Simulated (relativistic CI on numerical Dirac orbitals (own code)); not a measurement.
# Cn CII: sensitivity of the levels to the model

Base calculation: Dirac-Coulomb-Breit CI, separate exchange-only KLI orbitals for each configuration, a model potential for QED, unscaled Slater integrals.

CI space (outside the closed core [Ne]): 3s, 3p, 3d, 4s, 4p, 4d, 4f, 5s, 5p, 5d, 5f, 5g, 6s, 6p, 6d, 7s, 7p. Levels of other configurations are missing.

Variants: (1) one mean potential for all configurations. Shifts of the energy above 3s 2S_1/2, in eV, for the lowest level and the first level of each name with at least 55 % of one term (blank where a level changes its place among those of its configuration and J or its character, or is not in the variant):

```
     Level     Base  Δ(1)
 3s 2S_1/2      0.0   0.0
3p 2P°_1/2    302.8  +0.3
3p 2P°_3/2   3383.8  +0.3
 3d 2D_3/2   3695.2  -0.7
 3d 2D_5/2   4256.5  -0.7
 4s 2S_1/2   9538.1  -1.2
4p 2P°_1/2   9659.1  -1.0
4p 2P°_3/2  10912.5  -1.1
 4d 2D_3/2  11029.9  -1.5
 4d 2D_5/2  11272.7  -1.5
4f 2F°_5/2  11325.2  -1.9
4f 2F°_7/2  11432.2  -1.9
 5s 2S_1/2  13685.0  -1.6
5p 2P°_1/2  13744.2  -1.4
```

At this charge energies of transitions that change n are usually good to better than 1 %, and those within a shell (Δn = 0) to a few per cent.

Ionisation energy from the two ground configurations alone: base 20361.7 eV.

Cost: of two timed runs behind this, the shorter took 0.72 s of wall time and the longer 0.95 s, on one thread (processor not recorded).
